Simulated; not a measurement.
The structure below was handed to an optimiser as a first guess. [OH2(CH3)]+, start shape: T-shaped, trans C/H.

```xyz
7

O     -0.1414     0.0000    -0.8424
C     -0.1414     0.0000     0.6063
H     -1.1689     0.0000     0.9702
H      0.3724    -0.8898     0.9702
H      0.3724     0.8898     0.9702
H     -0.1414     0.0000    -1.8320
H      0.8482     0.0000    -0.8424
```
Charge +1, spin multiplicity 1.

The numbers are results of PBE/def2-TZVP, restricted, not measurements.

After 8 energy evaluations the energy has fallen by 1.64 eV and the intended bonds are there, in a shape that is trigonal planar. The end point (Cs): first-order saddle, 540i cm⁻¹. The lowest imaginary mode moves mainly H6, H7. The symmetry of the start probably held the run here.
Pushed off the saddle, the structure relaxes by a further 0.100 eV and now the bonds are those of the previous point, in a shape that is pyramidal, angles summing to 336° (now against before: sorted bond angles differing by up to 9°; H–C–O–H torsions 58/63/176° against 0/61/119/180°). The end point (Cs): minimum.

Final distances O1–C2 1.521 Å, O1–H6 0.985 Å, O1–H7 0.985 Å; angles at O1 109, 113, 113°.

Bonds are judged by distance (1.2 times the sum of covalent radii, 1.32 for bridging hydrogen, 1.5 where pieces are held stiffly; atoms across a flat four-ring of two O, N, S or halogen bridges, and doubly bridged s-block atoms, are not joined).
